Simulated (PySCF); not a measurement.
A geometry optimisation, step by step.

Ag(CO)(CN), C₂AgNO (singlet state).
Bonds: Ag1–C2, Ag1–C4, C2–O3, C4–N5.

Method: PBE0-D3(BJ)/def2-SVP geometry optimisation, gas phase, def2 core potentials past Kr (PySCF); density fitting, grid level 1; the optimiser is geomeTRIC in internal coordinates, started from a GFN2-xTB structure with every atom displaced at random (about 0.03 Å). The frame can shift and turn from step to step; on so coarse a grid that alone can change the energy by a few meV, and forces under 0.02 eV/Å are noise.

Step 0: E = -9597.9972 eV, largest atomic force 3.966 eV/Å
```
atom  x, y, z in Å  |  force x, y, z in eV/Å
Ag1    -0.213    0.528    0.078   -0.019   0.203  -1.215
C2     -0.035    0.296    2.010   -0.978   1.997  -1.854
O3      0.329   -0.476    2.707    1.149  -2.339   2.990
C4      0.005   -0.041   -1.872   -0.282  -0.289  -1.195
N5     -0.011   -0.418   -2.985    0.130   0.428   1.274
```

Step 1: E = -9598.1857 eV, largest atomic force 0.556 eV/Å
```
atom  x, y, z in Å  |  force x, y, z in eV/Å
Ag1    -0.193    0.481    0.026    0.066   0.042  -0.250
C2     -0.022    0.271    2.034    0.089  -0.285  -0.321
O3      0.317   -0.427    2.848   -0.029   0.129   0.540
C4     -0.008   -0.043   -1.930   -0.222   0.125   0.076
N5     -0.020   -0.392   -3.040    0.096  -0.012  -0.045
```

Step 2: E = -9598.2666 eV, largest atomic force 0.865 eV/Å
```
atom  x, y, z in Å  |  force x, y, z in eV/Å
Ag1    -0.160    0.406   -0.006    0.087  -0.028   0.187
C2      0.001    0.226    2.042    0.322  -0.722   0.325
O3      0.294   -0.351    2.970   -0.320   0.662  -0.454
C4     -0.026   -0.043   -1.974   -0.160   0.152   0.199
N5     -0.033   -0.348   -3.095    0.071  -0.064  -0.256
```

Step 3: E = -9598.3608 eV, largest atomic force 1.346 eV/Å
```
atom  x, y, z in Å  |  force x, y, z in eV/Å
Ag1    -0.081    0.218   -0.038    0.078  -0.101   0.516
C2      0.047    0.119    2.053    0.203  -0.399   0.811
O3      0.210   -0.155    3.142   -0.237   0.436  -1.251
C4     -0.052   -0.048   -2.037   -0.061   0.099   0.201
N5     -0.050   -0.244   -3.182    0.017  -0.034  -0.278
```

Step 4: E = -9598.3967 eV, largest atomic force 0.806 eV/Å
```
atom  x, y, z in Å  |  force x, y, z in eV/Å
Ag1    -0.021    0.076   -0.037    0.041  -0.088   0.479
C2      0.081    0.046    2.053    0.016   0.015   0.371
O3      0.149   -0.008    3.179   -0.049   0.037  -0.803
C4     -0.067   -0.056   -2.050    0.008   0.034   0.113
N5     -0.067   -0.169   -3.207   -0.016   0.002  -0.160
```

Step 5: E = -9598.4114 eV, largest atomic force 0.469 eV/Å
```
atom  x, y, z in Å  |  force x, y, z in eV/Å
Ag1     0.007    0.009   -0.021    0.004  -0.056   0.228
C2      0.091    0.022    2.038   -0.013   0.088   0.234
O3      0.125    0.053    3.165   -0.004  -0.046  -0.466
C4     -0.070   -0.061   -2.041    0.037  -0.010  -0.116
N5     -0.078   -0.134   -3.204   -0.025   0.025   0.121
```

Step 6: E = -9598.4164 eV, largest atomic force 0.053 eV/Å
```
atom  x, y, z in Å  |  force x, y, z in eV/Å
Ag1     0.014   -0.012   -0.007   -0.015  -0.024  -0.027
C2      0.089    0.025    2.021   -0.005   0.047   0.017
O3      0.121    0.067    3.144    0.006  -0.023   0.004
C4     -0.066   -0.067   -2.029    0.035  -0.017  -0.037
N5     -0.084   -0.123   -3.192   -0.021   0.017   0.043
```

Step 7: E = -9598.4169 eV, largest atomic force 0.030 eV/Å
```
atom  x, y, z in Å  |  force x, y, z in eV/Å
Ag1     0.010   -0.005   -0.008   -0.009  -0.016  -0.020
C2      0.087    0.032    2.021   -0.002   0.024  -0.012
O3      0.127    0.057    3.144    0.003  -0.008   0.028
C4     -0.064   -0.068   -2.029    0.024  -0.013  -0.005
N5     -0.085   -0.126   -3.191   -0.016   0.013   0.009
```

Step 8: E = -9598.4172 eV, largest atomic force 0.022 eV/Å
```
atom  x, y, z in Å  |  force x, y, z in eV/Å
Ag1     0.009   -0.007   -0.008   -0.004  -0.003  -0.008
C2      0.086    0.038    2.021    0.001   0.002  -0.011
O3      0.130    0.056    3.145    0.000   0.003   0.020
C4     -0.061   -0.072   -2.029    0.013  -0.011   0.014
N5     -0.089   -0.125   -3.191   -0.010   0.009  -0.015
```

**Question.** Summarise the path.

**Answer.** The energy falls by 40.52 kJ/mol from step 0 to step 8; nine tenths of that is first reached at step 4. It falls at every step. The largest force goes from 3.966 to 0.022 eV/Å. Among the bonds Ag1–C2 changes most, from 1.955 to 2.031 Å; the atoms move by 0.469 Å rms after alignment.

**Question.** Follow the three bonds and two angles with the largest change from start to end.

**Answer.** 
| step | E above end (kJ/mol) | largest force (eV/Å) | Ag1–C2 (Å) | C2–O3 (Å) | Ag1–C4 (Å) | Ag1–C2–O3 (°) | C2–Ag1–C4 (°) |
| --- | --- | --- | --- | --- | --- | --- | --- |
| 0 | 40.52 | 3.966 | 1.955 | 1.102 | 2.043 | 137.6 | 154.3 |
| 1 | 22.34 | 0.556 | 2.026 | 1.125 | 2.033 | 143.8 | 156.8 |
| 2 | 14.52 | 0.865 | 2.062 | 1.132 | 2.023 | 151.6 | 160.3 |
| 3 | 5.43 | 1.346 | 2.098 | 1.134 | 2.017 | 167.7 | 168.8 |
| 4 | 1.98 | 0.806 | 2.093 | 1.130 | 2.018 | 178.0 | 175.2 |
| 5 | 0.56 | 0.469 | 2.061 | 1.128 | 2.022 | 178.6 | 178.3 |
| 6 | 0.07 | 0.053 | 2.030 | 1.124 | 2.024 | 178.8 | 179.5 |
| 7 | 0.03 | 0.030 | 2.031 | 1.124 | 2.023 | 179.8 | 179.3 |
| 8 | 0.00 | 0.022 | 2.031 | 1.124 | 2.023 | 179.6 | 179.4 |

The cost below is that of the whole optimisation. Hardware: an Intel Xeon Platinum 8259CL at 2.50 GHz with one thread, no GPU, shared host. Cost: 49 s of wall time, 0.35 GiB resident at most.
